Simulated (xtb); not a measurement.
xtb input (GFN1-xTB):

```bash
xtb mol.xyz --gfn 1 --sp --chrg -1 --uhf 0
```
mol.xyz:
```
4

C      1.47166381    -0.13742564    -0.16023886
C      0.24591742    -0.00505859    -0.03640495
O     -1.10612656     0.18015862     0.07910224
H     -1.45647492    -0.58636359     0.54704496
```

Output:

```
-----------------------------------------------------------
     |                   =====================                   |
     |                           x T B                           |
     |                   =====================                   |
     |                         S. Grimme                         |
     |          Mulliken Center for Theoretical Chemistry        |
     |                    University of Bonn                     |
      -----------------------------------------------------------

   xtb is free software: you can redistribute it and/or modify it under
   the terms of the GNU Lesser General Public License as published by
   the Free Software Foundation, either version 3 of the License, or
   (at your option) any later version.

   xtb is distributed in the hope that it will be useful,
   but WITHOUT ANY WARRANTY; without even the implied warranty of
   MERCHANTABILITY or FITNESS FOR A PARTICULAR PURPOSE.  See the
   GNU Lesser General Public License for more details.

   Cite this work as:
   * C. Bannwarth, E. Caldeweyher, S. Ehlert, A. Hansen, P. Pracht,
     J. Seibert, S. Spicher, S. Grimme, WIREs Comput. Mol. Sci., 2020, 11,
     e01493. DOI: 10.1002/wcms.1493

   for GFN2-xTB:
   * C. Bannwarth, S. Ehlert and S. Grimme., J. Chem. Theory Comput., 2019,
     15, 1652-1671. DOI: 10.1021/acs.jctc.8b01176
   for GFN1-xTB:
   * S. Grimme, C. Bannwarth, P. Shushkov, J. Chem. Theory Comput., 2017,
     13, 1989-2009. DOI: 10.1021/acs.jctc.7b00118
   for GFN0-xTB:
   * P. Pracht, E. Caldeweyher, S. Ehlert, S. Grimme, ChemRxiv, 2019, preprint.
     DOI: 10.26434/chemrxiv.8326202.v1
   for GFN-FF:
   * S. Spicher and S. Grimme, Angew. Chem. Int. Ed., 2020, 59, 15665-15673.
     DOI: 10.1002/anie.202004239

   for ALPB and GBSA implicit solvation:
   * S. Ehlert, M. Stahn, S. Spicher, S. Grimme, J. Chem. Theory Comput.,
     2021, 17, 4250-4261. DOI: 10.1021/acs.jctc.1c00471

   for ddCOSMO and CPCM-X implicit solvation:
   * M. Stahn, S. Ehlert, S. Grimme, J. Phys. Chem. A,
     2023, XX, XXXX-XXXX. DOI: 10.1021/acs.jpca.3c04382

   for DFT-D4:
   * E. Caldeweyher, C. Bannwarth and S. Grimme, J. Chem. Phys., 2017,
     147, 034112. DOI: 10.1063/1.4993215
   * E. Caldeweyher, S. Ehlert, A. Hansen, H. Neugebauer, S. Spicher,
     C. Bannwarth and S. Grimme, J. Chem. Phys., 2019, 150, 154122.
     DOI: 10.1063/1.5090222
   * E. Caldeweyher, J.-M. Mewes, S. Ehlert and S. Grimme, Phys. Chem. Chem. Phys.
     2020, 22, 8499-8512. DOI: 10.1039/D0CP00502A

   for sTDA-xTB:
   * S. Grimme and C. Bannwarth, J. Chem. Phys., 2016, 145, 054103.
     DOI: 10.1063/1.4959605

   in the mass-spec context:
   * V. Asgeirsson, C. Bauer and S. Grimme, Chem. Sci., 2017, 8, 4879.
     DOI: 10.1039/c7sc00601b
   * J. Koopman and S. Grimme, ACS Omega 2019, 4, 12, 15120-15133.
     DOI: 10.1021/acsomega.9b02011

   for metadynamics refer to:
   * S. Grimme, J. Chem. Theory Comput., 2019, 155, 2847-2862
     DOI: 10.1021/acs.jctc.9b00143

   for SPH calculations refer to:
   * S. Spicher and S. Grimme, J. Chem. Theory Comput., 2021, 17, 1701-1714
     DOI: 10.1021/acs.jctc.0c01306

   for ONIOM refer to:
   * C. Plett, A. Katbashev, S. Ehlert, S. Grimme, M. Bursch,
     Phys. Chem. Chem. Phys., 2023, 25, 17860-17868. DOI: 10.1039/D3CP02178E

   for DIPRO refer to:
   * J. Kohn, N. Gildemeister, S. Grimme, D. Fazzi, A. Hansen,
     J. Chem. Phys., 2023, just accepted.

   for PTB refer to:
   * S. Grimme, M. Mueller, A. Hansen, J. Chem. Phys., 2023, 158, 124111.
     DOI: 10.1063/5.0137838

   with help from (in alphabetical order)
   P. Atkinson, C. Bannwarth, F. Bohle, G. Brandenburg, E. Caldeweyher
   M. Checinski, S. Dohm, S. Ehlert, S. Ehrlich, I. Gerasimov, C. Hölzer
   A. Katbashev, J. Kohn, J. Koopman, C. Lavigne, S. Lehtola, F. März, M. Müller,
   F. Musil, H. Neugebauer, J. Pisarek, C. Plett, P. Pracht, F. Pultar,
   J. Seibert, P. Shushkov, S. Spicher, M. Stahn, M. Steiner, T. Strunk,
   J. Stückrath, T. Rose, and J. Unsleber

   ID    Z sym.   atoms
    1    6 C      1, 2
    2    8 O      3
    3    1 H      4

           -------------------------------------------------
          |                Calculation Setup                |
           -------------------------------------------------

           -------------------------------------------------
          |                 G F N 1 - x T B                 |
           -------------------------------------------------

        Reference                      10.1021/acs.jctc.7b00118
      * Hamiltonian:
        H0-scaling (s, p, d)           1.850000    2.250000    2.000000
        zeta-weighting                 0.000000
      * Dispersion:
        s8                             2.400000
        a1                             0.630000
        a2                             5.000000
        s9                             0.000000
      * Repulsion:
        kExp                           1.500000
        rExp                           1.000000
      * Coulomb:
        alpha                          2.000000
        third order                    atomic
        anisotropic                    false
      * Halogen bond correction:
        rad-scale                      1.300000
        damping                        0.440000

          ...................................................
          :                      SETUP                      :
          :.................................................:
          :  # basis functions                  14          :
          :  # atomic orbitals                  14          :
          :  # shells                            8          :
          :  # electrons                        16          :
          :  # halogen bonds                     0          :
          :  max. iterations                   250          :
          :  Hamiltonian                  GFN1-xTB          :
          :  restarted?                      false          :
          :  GBSA solvation                  false          :
          :  PC potential                    false          :
          :  electronic temp.          300.0000000     K    :
          :  accuracy                    1.0000000          :
          :  -> integral cutoff          0.2500000E+02      :
          :  -> integral neglect         0.1000000E-07      :
          :  -> SCF convergence          0.1000000E-05 Eh   :
          :  -> wf. convergence          0.2000000E-04 e    :
          :  Broyden damping             0.4000000          :
          :  net charge                         -1          :
          :  unpaired electrons                  0          :
          ...................................................

 iter      E             dE          RMSdq      gap      omega  full diag
   1     -9.5880526 -0.958805E+01  0.111E+01    6.60       0.0  T
   2     -9.6346904 -0.466377E-01  0.571E+00    5.51       1.0  T
   3     -9.6353718 -0.681417E-03  0.275E+00    5.24       1.0  T
   4     -9.6354375 -0.656498E-04  0.827E-02    5.02       1.0  T
   5     -9.6354477 -0.102531E-04  0.357E-02    5.08       1.4  T
   6     -9.6354487 -0.957411E-06  0.200E-03    5.10      25.0  T
   7     -9.6354487 -0.446845E-08  0.173E-04    5.10     289.6  T
   8     -9.6354487 -0.751221E-11  0.163E-04    5.10     306.3  T

   *** convergence criteria satisfied after 8 iterations ***

         #    Occupation            Energy/Eh            Energy/eV
      -------------------------------------------------------------
         1        2.0000           -0.5558661             -15.1259
         2        2.0000           -0.4108308             -11.1793
         3        2.0000           -0.3554590              -9.6725
         4        2.0000           -0.3164102              -8.6100
         5        2.0000           -0.3069853              -8.3535
         6        2.0000           -0.1426251              -3.8810
         7        2.0000           -0.1326456              -3.6095
         8        2.0000           -0.1168115              -3.1786 (HOMO)
         9                          0.0707237               1.9245 (LUMO)
        10                          0.1079830               2.9384
        11                          0.1164540               3.1689
        12                          0.3644345               9.9168
        13                          0.5762912              15.6817
        14                          1.3604786              37.0205
      -------------------------------------------------------------
                  HL-Gap            0.1875352 Eh            5.1031 eV
             Fermi-level           -0.0230439 Eh           -0.6271 eV

 SCC (total)                   0 d,  0 h,  0 min,  0.001 sec
 SCC setup                      ...        0 min,  0.000 sec (  3.779%)
 Dispersion                     ...        0 min,  0.000 sec (  2.119%)
 classical contributions        ...        0 min,  0.000 sec (  1.123%)
 integral evaluation            ...        0 min,  0.000 sec ( 20.893%)
 iterations                     ...        0 min,  0.001 sec ( 39.161%)
 molecular gradient             ...        0 min,  0.000 sec ( 28.172%)
 printout                       ...        0 min,  0.000 sec (  4.397%)

         :::::::::::::::::::::::::::::::::::::::::::::::::::::
         ::                     SUMMARY                     ::
         :::::::::::::::::::::::::::::::::::::::::::::::::::::
         :: total energy              -9.522196261138 Eh    ::
         :: gradient norm              0.100051961201 Eh/a0 ::
         :: HOMO-LUMO gap              5.103091735752 eV    ::
         ::.................................................::
         :: SCC energy                -9.635448676090 Eh    ::
         :: -> electrostatic           0.203784925218 Eh    ::
         :: repulsion energy           0.113908773968 Eh    ::
         :: dispersion energy         -0.000656359016 Eh    ::
         :: halogen bond corr.         0.000000000000 Eh    ::
         :: add. restraining           0.000000000000 Eh    ::
         :: total charge              -1.000000000000 e     ::
         :::::::::::::::::::::::::::::::::::::::::::::::::::::

           -------------------------------------------------
          |                Property Printout                |
           -------------------------------------------------

    * Orbital Energies and Occupations

         #    Occupation            Energy/Eh            Energy/eV
      -------------------------------------------------------------
         1        2.0000           -0.5558661             -15.1259
         2        2.0000           -0.4108308             -11.1793
         3        2.0000           -0.3554590              -9.6725
         4        2.0000           -0.3164102              -8.6100
         5        2.0000           -0.3069853              -8.3535
         6        2.0000           -0.1426251              -3.8810
         7        2.0000           -0.1326456              -3.6095
         8        2.0000           -0.1168115              -3.1786 (HOMO)
         9                          0.0707237               1.9245 (LUMO)
        10                          0.1079830               2.9384
        11                          0.1164540               3.1689
        12                          0.3644345               9.9168
        13                          0.5762912              15.6817
        14                          1.3604786              37.0205
      -------------------------------------------------------------
                  HL-Gap            0.1875352 Eh            5.1031 eV
             Fermi-level           -0.0230439 Eh           -0.6271 eV

  Mulliken/CM5 charges         n(s)   n(p)   n(d)
     1C    -0.88648 -0.88571   1.607  3.279  0.000
     2C     0.19363  0.21166   1.003  2.803  0.000
     3O    -0.59497 -0.78619   1.705  4.890  0.000
Note: The following floating-point exceptions are signalling: IEEE_DENORMAL
normal termination of xtb
     4H     0.28782  0.46024   0.712  0.000  0.000

Wiberg/Mayer (AO) data.
largest (>0.10) Wiberg bond orders for each atom

 ---------------------------------------------------------------------------
     #   Z sym  total        # sym  WBO       # sym  WBO       # sym  WBO
 ---------------------------------------------------------------------------
     1   6 C    3.041 --     2 C    2.896     3 O    0.115
     2   6 C    3.835 --     1 C    2.896     3 O    0.928
     3   8 O    1.946 --     2 C    0.928     4 H    0.903     1 C    0.115
     4   1 H    0.944 --     3 O    0.903
 ---------------------------------------------------------------------------

Topologies differ in total number of bonds
Writing topology from bond orders to xtbtopo.mol

 dipole moment from electron density (au)
     X       Y       Z
  -2.7783  -0.4600   0.6894  total (Debye):    7.369

           -------------------------------------------------
          | TOTAL ENERGY               -9.522196261138 Eh   |
          | GRADIENT NORM               0.100051961201 Eh/α |
          | HOMO-LUMO GAP               5.103091735752 eV   |
           -------------------------------------------------

------------------------------------------------------------------------
------------------------------------------------------------------------
 total:
 SCF:
```
